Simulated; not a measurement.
Fm I, 100 electrons, occupied as [Rn] 5f12 7s2. Method: scalar-relativistic Kohn-Sham, r2SCAN, spin-polarised, spherical densities, finite nucleus; open shells are filled with parallel spins first (spin-orbit coupling, left out, can overturn this in heavy ions); meta-GGA in the generalised Kohn-Sham scheme; Fermi nuclear charge, rms radius 5.89 fm (estimated from 0.836 A^(1/3) + 0.57 fm); computed with a radial shooting solver on a logarithmic mesh with Libxc functionals.

Normalised radial functions P(r) = r R(r), r in bohr:

r          6p down
0.000689    0.0017
0.0009565   0.0028
0.001317    0.0046
0.001814    0.0076
0.002518    0.0125
0.003468    0.0203
0.004776    0.0325
0.00663     0.0514
0.00913     0.0778
0.01257     0.1117
0.01731     0.1478
0.02404     0.1718
0.0331      0.1548
0.04558     0.0682
0.06328    -0.0896
0.08714    -0.2233
0.12       -0.1791
0.1666      0.1015
0.2294      0.3258
0.3159      0.1180
0.4386     -0.3707
0.604      -0.4055
0.8318      0.2035
1.155       0.8205
1.59        0.8866
2.19        0.5609
3.04        0.2183
4.186       0.0555
5.765       0.0082
8.003       0.0006
11.02       0.0000

6p down: eigenvalue -25.441 eV, 4 radial nodes at r = 0.0532, 0.151, 0.342, 0.761 bohr, <r> = 1.61 bohr, 90 % of the charge inside 2.35 bohr.

Time and hardware: the calculation behind this needed 0.51 s of wall time on one thread (processor not recorded).
